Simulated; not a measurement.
The cluster Bi3S3⁺. Total charge 1; singlet. Geometry PBE-D4/def2-SVP, basis def2-TZVP.

```xyz
6

Bi   -0.765   -0.187    2.027
Bi    0.473    1.442   -1.067
Bi   -0.309   -2.119   -0.381
S    -1.855    0.103   -0.433
S     1.518   -0.845   -1.602
S     0.939    1.607    1.456
```

```csv
run,HOMO (eV),LUMO (eV)
A,-9.63,-7.77
B,-11.30,-6.29
C,-9.42,-7.85
D,-10.27,-7.20
E,-9.25,-7.73
```

In the def2 sets Bi takes a core potential; there is no spin–orbit coupling. The structure comes from a short search, and lower isomers may exist.

**Question.** The runs used BLYP, CAM-B3LYP, PBE, PBE0, r2SCAN. Estimate which is which.

**Answer.** A r2SCAN (0 % exact exchange); B CAM-B3LYP (range-separated); C PBE (0 % exact exchange); D PBE0 (25 % exact exchange); E BLYP (0 % exact exchange). Exact exchange lowers occupied and raises empty levels; among semilocal functionals meta-GGAs tend to open the gap a little, and such runs are hard to tell apart. The gap grows from 1.53 eV (BLYP) to 5.01 eV (CAM-B3LYP). The restricted singlet is unstable towards broken spin symmetry in Hartree–Fock (as tested in another run); at r2SCAN-D4/def2-TZVP, CAM-B3LYP-D4/def2-TZVP, PBE-D4/def2-TZVP, PBE0-D4/def2-TZVP and others this wasn't settled.

Timing: 5 timed runs behind this (inputs of 6 atoms) took 7.5 to 21 s of wall time each (median 20 s), on 4 threads of Arm Neoverse N1. Of these: PBE-D4/def2-TZVP single point, 9 s; PBE0-D4/def2-TZVP single point, 21 s. The times give a sense of scale, and aren't a controlled comparison. The hosts were shared with other jobs. The program was a development build.
